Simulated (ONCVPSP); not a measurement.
Building the ONCV potential for indium (PBE, fully relativistic).

ONCVPSP 4.0.1 was run on this input:

```
# ATOM AND REFERENCE CONFIGURATION
# atsym  z   nc   nv     iexc    psfile
  In 49.00    9    1        4      upf
#
#   n    l    f
    1    0    2.00
    2    0    2.00
    2    1    6.00
    3    0    2.00
    3    1    6.00
    3    2   10.00
    4    0    2.00
    4    1    6.00
    4    2   10.00
    5    0    2.00
#
# PSEUDOPOTENTIAL AND OPTIMIZATION
# lmax
    2
#
#   l,   rc,      ep,       ncon, nbas, qcut
    0    1.90    0.00    4    7    4.10
    1    2.05    0.32    5   10    3.50
    2    1.55    0.18    5    9    5.50
#
# LOCAL POTENTIAL
# lloc, lpopt,  rc(5),   dvloc0
    4    5    1.25    1.00
#
# VANDERBILT-KLEINMAN-BYLANDER PROJECTORs
# l, nproj, debl
    0    2    2.50
    1    3    1.70
    2    1    1.20
#
# MODEL CORE CHARGE
# icmod, fcfact, rcfact
    2    0.35    1.10
#
# LOG DERIVATIVE ANALYSIS
# epsh1, epsh2, depsh
   -2.00    5.00    0.02
#
# OUTPUT GRID
# rlmax, drl
    6.00    0.01
#
# TEST CONFIGURATIONS
# ncnf
    4
# nvcnf
#   n    l    f
    2
    5    0    2.00
    5    1    1.00
#
    1
    5    0    1.00
#
    2
    5    0    2.00
    5    1    0.50
#
    2
    5    0    1.00
    5    1    2.00
#
```

Command:

```bash
oncvpspr.x < In.dat > In.out
```

Output (shortened: citation, most of the input echo, consistency checks and plot data are left out):

```
ONCVPSP  (Optimized Norm-Conservinng Vanderbilt PSeudopotential)
relativistic version 4.0.1

#   n    l    f        energy (Ha)
    1    0    2.00    -1.0195839D+03
    2    0    2.00    -1.5285071D+02
    2    1    6.00    -1.3480610D+02    -1.4255575D+02
    3    0    2.00    -2.9228554D+01
    3    1    6.00    -2.3675230D+01    -2.5075034D+01
    3    2   10.00    -1.6044971D+01    -1.6331746D+01
    4    0    2.00    -4.6687023D+00
    4    1    6.00    -3.0686349D+00    -3.3128791D+00
    4    2   10.00    -9.4531589D-01    -9.7699404D-01
    5    0    2.00    -5.4841663D-01

Reference configufation results
  iterations    22
  all-electron total energy (Ha)   -5.88301701D+03

Begin loop to  construct optimized pseudo wave functions
and semi-local pseudopoentials for all angular momenta

   Wellstate for l =  0  n =  7 kap= -1
     eigenvalue =   1.9516
     asymptotic potential =   2.4516
     half-point radius =  3.8120

Calculating optimized projector #   1

 for l=   0

    Fraction of norm inside rc  0.260937
    Optimizing pswf for qcut=   4.11 a_B^-1,  ecut=   8.45 Ha
    Residual kinetic energy error=  2.14D-04 Ha
 ERROR pspot:  first pseudo wave function has node,          program will stop
 ERROR pspot: try changing psp parameters for this l
```

The run stopped because the optimised pseudo-wave of the first projector has a node, so the radial equation cannot be inverted for a potential.

The run took about 0.54 s on one core of a shared server CPU.
